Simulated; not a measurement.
Born–Oppenheimer molecular dynamics of C2H10OSi2 (15 atoms, charge 0, multiplicity 1). It starts at the highest image of a converged band. Of that band: Neighbouring images differ by up to 1.7 eV, so the band resolves the path poorly. A vibrational analysis at the climbing image gives one clearly imaginary mode, 696i cm⁻¹: a first-order saddle point.

Method: RKS LDA/STO-3G.

* ensemble: NVE (velocity Verlet)
* time step: 0.5 fs
* steps asked: 200
* starting velocities drawn for: 100 K
* seed: 7684

First frame:

```xyz
15
Properties=species:S:1:pos:R:3
C -2.172 -0.736 -0.944
C -0.866 -0.332 -0.238
O 0.188 -0.077 -1.239
Si 1.903 -0.197 -0.357
Si 1.656 0.955 1.577
H -2.033 -1.673 -1.506
H -2.967 -0.888 -0.196
H -2.491 0.052 -1.644
H -0.544 -1.130 0.471
H -1.012 0.600 0.354
H 0.882 -1.123 -1.225
H 2.563 0.818 -1.193
H 1.111 2.294 1.420
H 0.807 0.278 2.539
H 2.952 1.109 2.211
```

**Question.** What does the run give?

**Answer.** The run went to its last step.

```yaml
steps_done: 200
time_covered: 100 fs
mean_temperature_over_the_second_half: 131 K
spread_of_the_potential_energy_over_the_second_half: 2.5 meV per atom
mean_potential_energy_of_the_second_half_above_the_start: -3.4 meV per atom
```

The conserved energy stayed within 0.063 meV per atom of its start (net change 0.039 meV per atom), so the integration is sound. The system heated up, since it started high on the potential surface and ran downhill. A run of 0.1 ps of so small a system gives no equilibrium averages. The orbitals stay closed-shell, which can raise the energy where a bond breaks towards radicals; this wasn't checked here. Limits of this set-up: minimal basis.

**Question.** What happens to the structure?

**Answer.** The step under study would form O3–H11 and break Si4–H11. These pairs go: O3–H11 1.25 → 1.03 Å, Si4–H11 1.63 → 2.60 Å. In the last frame they stand as after the step (other bonds may differ from the relaxed reactants and products). It ends as one piece, C2H10OSi2. Pairs count as bonded within 1.25 times the sum of covalent radii (0.12 Å more for H–H). Another seed would give other details.

**Question.** How do temperature and energy run in time?

**Answer.** 
```json
{"time (fs)": "0.0", "T (K)": "100", "potential energy less start (eV)": "0.000", "conserved less start (meV/atom)": "0.00"}
{"time (fs)": "8.0", "T (K)": "59", "potential energy less start (eV)": "0.070", "conserved less start (meV/atom)": "0.05"}
{"time (fs)": "16.0", "T (K)": "66", "potential energy less start (eV)": "0.058", "conserved less start (meV/atom)": "0.05"}
{"time (fs)": "24.0", "T (K)": "97", "potential energy less start (eV)": "0.006", "conserved less start (meV/atom)": "0.04"}
{"time (fs)": "32.0", "T (K)": "153", "potential energy less start (eV)": "-0.088", "conserved less start (meV/atom)": "0.04"}
{"time (fs)": "40.0", "T (K)": "159", "potential energy less start (eV)": "-0.098", "conserved less start (meV/atom)": "0.02"}
{"time (fs)": "48.0", "T (K)": "106", "potential energy less start (eV)": "-0.010", "conserved less start (meV/atom)": "0.04"}
{"time (fs)": "56.0", "T (K)": "126", "potential energy less start (eV)": "-0.044", "conserved less start (meV/atom)": "0.05"}
{"time (fs)": "64.0", "T (K)": "174", "potential energy less start (eV)": "-0.125", "conserved less start (meV/atom)": "0.02"}
{"time (fs)": "72.0", "T (K)": "141", "potential energy less start (eV)": "-0.068", "conserved less start (meV/atom)": "0.04"}
{"time (fs)": "80.0", "T (K)": "122", "potential energy less start (eV)": "-0.036", "conserved less start (meV/atom)": "0.04"}
{"time (fs)": "88.0", "T (K)": "126", "potential energy less start (eV)": "-0.044", "conserved less start (meV/atom)": "0.03"}
{"time (fs)": "96.0", "T (K)": "96", "potential energy less start (eV)": "0.008", "conserved less start (meV/atom)": "0.04"}
```

The run took 6.3 min on 1 thread of Arm Neoverse V2, on a shared host, peak memory 0.098 GiB.
